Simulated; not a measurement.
Reaction (ligand exchange at the Si–C bond): `FC1([SiH3])N[SiH2]1` + `NC[SeH]` → `NC[Se][SiH3]` + `FC1N[SiH2]1`

Gas-phase electronic energies from the program, PBE0-D4/def2-TZVP geometries. CBS: MP2 limit from def2 TZ/QZ plus the TZ coupled-cluster correction, frozen cores. DFT in def2-TZVPP. For Se outer-core shells are correlated without core-valence functions, which leaves a few kJ/mol of doubt a bond. Scalar relativity is left out up to krypton. Each species was taken in one conformer, which may not be the lowest.

| level | ΔE (kJ/mol) | difference from CCSD(T)/CBS |
| --- | --- | --- |
| PBE-D4 | -75.8 | 1.9 |
| r2SCAN-D4 | -77.7 | 0.0 |
| ωB97M-V | -77.2 | 0.5 |
| B2PLYP | -76.3 | 1.4 |
| MP2/def2-TZVPP | -82.1 | -4.4 |
| SCS-MP2/def2-TZVPP | -79.4 | -1.7 |
| CCSD/def2-TZVPP | -77.5 | 0.2 |
| HF/def2-QZVPP | -81.0 | -3.3 |
| SCS-MP2/def2-QZVPP | -79.4 | -1.7 |
| MP2/CBS(def2) | -83.1 | -5.4 |
| CCSD(T)/CBS | -77.7 | 0 |

Largest T1 diagnostic among the species: 0.014.

From PBE to PBE0 (25 % exact exchange), in def2-TZVPP and without D4, ΔE moves by −4.9 kJ/mol.

CCSD(T)/CBS has its own doubt, a few kJ/mol and more with outer-core shells, so smaller differences from it don't rank the levels.

Wall-clock times of runs on species here (8 to 11 atoms): PBE-D4/def2-TZVPP single point (4 runs), 2.5 to 2.9 s each; CCSD(T)/def2-TZVPP single point (4 runs), 60 s to 3.2 min each. They ran on 2 to 4 threads of Arm Neoverse V1 or Arm Neoverse V2. The hosts were shared, so the times are rough. The program was a development build.
